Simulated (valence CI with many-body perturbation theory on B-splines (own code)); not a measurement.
# Energy levels of Md LXXXVIII

Computed by relativistic CI+MBPT: four valence electrons over a frozen Dirac-Fock core [Ne], radial functions for each j: 11 s, 11 p, 9 d, 7 f, 5 g, 2 h, 1 i, with the one-electron correlation potential Σ1 (screened to all orders), the two-electron term Σ2, the three-electron term Σ3, Breit, model QED; selected single and double excitations, second order for the rest (own B-spline code, finite nucleus).

No measured spectrum was set against this ion. As an estimate, large intervals hold to a few tenths of a per cent, small ones and those within an open d or f shell to about a per cent.

Levels 46 to 77 of 77, with energies above the lowest level, (3s^2 3p1/2^2) J=0. "Leading %" is the weight of the configuration and term that name the level; weights of strongly mixed levels are sums over their largest components and can fall short. In the jj column 3d3/2^4 stands for four electrons in 3d with j = 3/2. Lifetimes count E1, E2, E3, M1 and M2 decay at the calculated energies, and are blank where another channel may lead or the interval is too uncertain; long ones can be off by a factor of two.

```tsv
No.	Configuration	Term	J	E (eV)	Leading %	g	Leading jj	Lifetime
46	3s²3d²	³F	2	4125.1	34	0.885	3s^2 3d3/2^2 (48 %)	6.79 fs
47	3s²3d²	³P	0	4162.3	35		3s^2 3d3/2^2 (56 %)	6.19 fs
48	3s3p3d²	⁵G°	2	4275.2	31	0.721	3s 3p1/2 3d3/2^2 (70 %)	484 fs
49	3s3p²3d	⁵D	4	4284.5	46	1.362	3s 3p1/2 3p3/2 3d5/2 (99 %)	4.12 ps
50	3p³3d	³P°	0	4305.4	44		3p1/2^2 3p3/2 3d3/2 (67 %)	218 fs
51	3s3p3d²	⁵G°	3	4309.4	13	0.980	3s 3p1/2 3d3/2^2 (66 %)	701 fs
52	3s3p3d²	⁵G°	2	4311.1	21	0.826	3p1/2^2 3p3/2 3d3/2 (52 %)	51.8 fs
53	3s3p²3d	³P	2	4315.7	34	1.340	3s 3p1/2 3p3/2 3d5/2 (96 %)	158 fs
54	3p³3d	³D°	1	4317.8	28	1.009	3p1/2^2 3p3/2 3d3/2 (82 %)	87.1 fs
55	3s3p²3d	³G	5	4318.1	64	1.242	3s 3p1/2 3p3/2 3d5/2 (100 %)	19.9 ps
56	3s3p²3d	³F	3	4329.1	37	1.308	3s 3p1/2 3p3/2 3d5/2 (99 %)	396 fs
57	3p³3d	³F°	3	4335.5	18	1.022	3p1/2^2 3p3/2 3d3/2 (65 %)	20.3 fs
58	3s3p²3d	³D	3	4344.6	59	1.255	3s 3p1/2 3p3/2 3d5/2 (96 %)	163 fs
59	3s3p²3d	³P	1	4349.0	32	1.158	3s 3p1/2 3p3/2 3d5/2 (99 %)	367 fs
60	3s3p²3d	³F	4	4351.4	41	1.157	3s 3p1/2 3p3/2 3d5/2 (95 %)	245 fs
61	3s3p²3d	¹D	2	4357.1	34	1.096	3s 3p1/2 3p3/2 3d5/2 (97 %)	107 fs
62	3s3p²3d	³D	3	4364.9	31	1.158	3s 3p1/2 3p3/2 3d5/2 (82 %)	37.4 fs
63	3s3p²3d	³F	4	4368.2	48	1.144	3s 3p1/2 3p3/2 3d5/2 (83 %)	63.6 fs
64	3s3p²3d	³P	1	4372.2	19	1.068	3s 3p1/2 3p3/2 3d5/2 (83 %)	82.1 fs
65	3s3p3d²	³D°	1	4375.3	34	0.753	3s 3p1/2 3d3/2^2 (97 %)	16.5 fs
66	3s3p3d²	³P°	0	4377.7	35		3s 3p1/2 3d3/2^2 (67 %)	13.5 fs
67	3s3p3d²	³P°	1	4387.5	23	1.109	3s 3p1/2 3d3/2^2 (85 %)	13.4 fs
68	3s²3d²	³P	2	4389.7	14	1.164	3s 3p1/2 3p3/2 3d5/2 (70 %)	124 fs
69	3s3p²3d	³F	3	4391.7	21	1.116	3s 3p1/2 3p3/2 3d5/2 (81 %)	28.5 fs
70	3s3p²3d	³D	1	4392.0	27	1.175	3s 3p1/2 3p3/2 3d5/2 (91 %)	193 fs
71	3s3p3d²	³D°	2	4392.7	15	1.105	3s 3p1/2 3d3/2^2 (82 %)	9.96 fs
72	3s3p²3d	³P	0	4395.6	53		3s 3p1/2 3p3/2 3d5/2 (96 %)	177 fs
73	3s3p²3d	³D	2	4408.7	33	1.155	3s 3p1/2 3p3/2 3d5/2 (99 %)	18.3 fs
74	3s²3d²	³F	3	4442.9	59	1.059	3s^2 3d3/2 3d5/2 (59 %)	11.7 fs
75	3s²3d²	¹G	4	4453.0	61	1.046	3s^2 3d3/2 3d5/2 (79 %)	14.1 fs
76	3s²3d²	³P	2	4455.9	34	1.149	3s^2 3d3/2 3d5/2 (66 %)	11.5 fs
77	3s²3d²	³P	1	4462.3	74	1.455	3s^2 3d3/2 3d5/2 (74 %)	12.1 fs
```

Timing: the calculation behind this needed 3.5 min of wall time on one thread of Arm Neoverse V1. The host was shared with other jobs, which can slow a run.
